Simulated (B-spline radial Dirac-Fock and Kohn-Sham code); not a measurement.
# Db⁸⁶⁺: scattering cross sections and density moments

System: dubnium as Db⁸⁶⁺, 1s2 2s2 2p6 3s2 3p6 3d1 (predicted ground configuration).

Model: Dirac-Fock densities. Program: a B-spline atomic structure program.

| Item | Value |
| --- | --- |
| Sum of ⟨r⟩ | 1.418 bohr |
| Sum of ⟨r²⟩ | 0.1610 bohr² |
| Sum of ⟨1/r⟩ | 713.53 per bohr |
| Langevin diamagnetic susceptibility | -0.128 × 10⁻⁶ cm³/mol |
| Lamb shielding (α²/3)Σ⟨1/r⟩ | 12670 ppm |

Coherent scattering is the Thomson cross section weighted by f₀², without anomalous dispersion; incoherent scattering is Klein-Nishina weighted by S. The Lamb formula is the non-relativistic shielding expression. Electron correlation is left out. A dash stands where the photon energy is too low for the impulse approximation behind that column.

| hν (keV) | coherent (b) | incoherent (b) | incoherent per electron (b) |
| --- | --- | --- | --- |
| 1 | 240.1 | – | – |
| 2 | 239.8 | – | – |
| 8.0478 | 234.0 | – | – |
| 20 | 206.2 | – | – |
| 30 | 174.9 | – | – |
| 50 | 118.6 | – | – |
| 500 | 4.585 | 4.798 | 0.253 |
| 1000 | 1.310 | 3.778 | 0.199 |

Values without a named source are computed, but for edge energies of neutral atoms, which are taken from tables.
